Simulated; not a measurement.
Results of a calculation; reference values are marked as such.
Problem. Coulomb parameter of the 6d shell of the bohrium ion Bh+ in the model configuration [Rn] 5f14 6d2 7s2 7p2, as a second difference U = [E(n + 0.5) + E(n - 0.5) - 2 E(n)] / (0.5)^2 with all orbitals relaxed. "Bare": the charge of the atom changes with n. "Screened": the 7p shell takes up the change at fixed total charge, which measures U(6d,6d) + U(7p,7p) - 2 U(6d,7p). Code: a radial shooting solver on a logarithmic mesh with Libxc functionals. Model: Dirac Kohn-Sham, PBE, spin-unpolarised, spherical densities, finite nucleus; open shells are shared between the two j in proportion to 2j + 1; Fermi nuclear charge, rms radius 5.97 fm (estimated from 0.836 A^(1/3) + 0.57 fm). Estimate both.

Solution. U(bare) = 9.549 eV, U(screened by 7p) = 1.451 eV, against the Slater integral F0(6d,6d) = 12.502 eV with frozen orbitals.

Timing: 5 timed runs behind this took 0.29 to 0.3 s of wall time each (median 0.3 s), on one thread (processor not recorded).
